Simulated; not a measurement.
Someone proposes this structure and relaxes it. C6H6Si, drawn as C1=CC=CC=[SiH]C=1.

```xyz
13

Si    -1.2655     1.3281    -0.0025
C     -1.9460    -0.3526    -0.0394
C     -0.9746    -1.1902    -0.0347
C      0.1825    -1.7575    -0.0228
C      1.3959    -0.9140     0.0110
C      1.4795     0.4419     0.0325
C      0.4174     1.5015     0.0296
H     -2.1471     2.5045    -0.0006
H     -2.9903    -0.6319    -0.0618
H      0.2604    -2.8363    -0.0374
H      2.3323    -1.4587     0.0193
H      2.4865     0.8407     0.0561
H      0.7689     2.5245     0.0509
```
Charge 0, spin multiplicity 1.

Task: Describe the outcome of relaxing it with PBE0/def2-TZVP, restricted.

Result: After 26 energy evaluations the energy has fallen by 250.7 kJ/mol and it rearranges, SMILES C1=CC2=C[Si@H]2C=C1. Against the intended bonding: Newly counted as bonds: Si1–C3 (2.54 → 1.86 Å). The end point (C1): minimum.

Final geometry:
Bonds (Å): Si1–C2 1.817, Si1–C3 1.860, Si1–C7 1.824, Si1–H8 1.481, C2–C3 1.322, C2–H9 1.085, C3–C4 1.410, C4–C5 1.363, C4–H10 1.086, C5–C6 1.440, C5–H11 1.085, C6–C7 1.368, C6–H12 1.089, C7–H13 1.087; angles (°): C2–Si1–C3 42.1, C2–Si1–C7 117.1, C2–Si1–H8 123.4, C3–Si1–C7 97.8, C3–Si1–H8 129.2, C7–Si1–H8 119.3, Si1–C2–C3 70.7, Si1–C2–H9 147.7, C3–C2–H9 132.8, Si1–C3–C2 67.2, Si1–C3–C4 127.1, C2–C3–C4 150.1, C3–C4–C5 115.3, C3–C4–H10 123.4, C5–C4–H10 121.3, C4–C5–C6 126.0, C4–C5–H11 117.9, C6–C5–H11 116.1, C5–C6–C7 129.2, C5–C6–H12 113.7, C7–C6–H12 116.8, Si1–C7–C6 118.6, Si1–C7–H13 124.6, C6–C7–H13 116.4.

The run left the plane of its flat start without a push: numerical noise or an electronic solution of lower symmetry broke it. Bonds are judged by distance (1.2 times the sum of covalent radii, 1.32 for bridging hydrogen, 1.5 where pieces are held stiffly; atoms across a flat four-ring of two O, N, S or halogen bridges, and doubly bridged s-block atoms, are not joined).
